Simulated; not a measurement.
Question: Numerical settings for neutral tennessine, [Rn] 5f14 6d10 7s2 7p5. Method: Dirac Kohn-Sham, PBEsol, spin-unpolarised, spherical densities, finite nucleus; open shells fill j = l - 1/2 first; Fermi nuclear charge, rms radius 6.13 fm (estimated from 0.836 A^(1/3) + 0.57 fm); computed with a radial shooting solver on a logarithmic mesh with Libxc functionals. The defaults (mesh step 0.008 in ln r, mesh end at 40 bohr or more with all orbitals vanishing there, Anderson mixing 0.5 over 9 steps, residual threshold near 1e-9 with the energy settled to 1e-9 hartree or 1e-11 of itself, here a cap of 92 iterations) give E = -53514.592 hartree and 7p3/2 at -4.583 eV in 15 iterations. Run on one thread of a shared host, so times are rough (Arm Neoverse V1): 0.23 s of CPU time, 0.23 s wall, 15 iterations on 2440 mesh points. One setting is changed at a time: mesh step in ln r 0.005; mesh step in ln r 0.012; mesh step in ln r 0.003; mesh end (bohr) 400; mesh end (bohr) 1; residual threshold 1e-05; residual threshold 0.1; mixing 0.05; linear mixing, mixing 0.2; linear mixing, mixing 1; mixing history 20; iteration cap 8. Which runs fail to converge, and which converge to a wrong energy?

Answer: Not converged within the cap: linear mixing, mixing 1; iteration cap 8. Settled on a wrong energy, with an occupied level pushed above zero by the early mesh end: mesh end (bohr) 1 (+676 hartree). Apart from these: no run marked as converged misses the energy by more than 1 mhartree.
